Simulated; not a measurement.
Values are calculated unless marked as measured or tabulated.
Charge is removed step by step from the 6p down level of neutral rutherfordium, starting from [Hg] 5f14 6p(up 3, down 3) 6d2 7s2. Code: a radial shooting solver on a logarithmic mesh with Libxc functionals. Model: scalar-relativistic Kohn-Sham, PBE, spin-polarised, spherical densities, finite nucleus; open shells are filled with parallel spins first (spin-orbit coupling, left out, can overturn this in heavy ions); Fermi nuclear charge, rms radius 5.95 fm (estimated from 0.836 A^(1/3) + 0.57 fm).

\begin{tabular}{lrrr}
removed (e) & E - E(0) (eV) & eigenvalue (eV) & E minus straight line (eV) \\ \hline
0 & 0.000 & -32.953 & 0.000 \\
0.25 & 8.501 & -35.231 & -0.927 \\
0.5 & 17.596 & -37.692 & -1.262 \\
0.75 & 27.324 & -40.293 & -0.963 \\
1 & 37.716 & -43.007 & 0.000 \\
\end{tabular}

Removing the whole electron costs 37.716 eV by Delta-SCF, against 32.953 eV from minus the eigenvalue at the starting occupation. Slater's transition state (half an electron removed) gives 37.692 eV. Integrating minus the eigenvalue over the occupation (Janak's theorem) gives 37.787 eV. In this scalar-relativistic scheme the density is built from large components alone, so the theorem holds only approximately. The mean slope of the eigenvalue, de/dn, is 10.1 eV per electron.

Timing: 5 timed runs behind this took 0.34 to 0.36 s of wall time each (median 0.36 s), on one thread (processor not recorded).
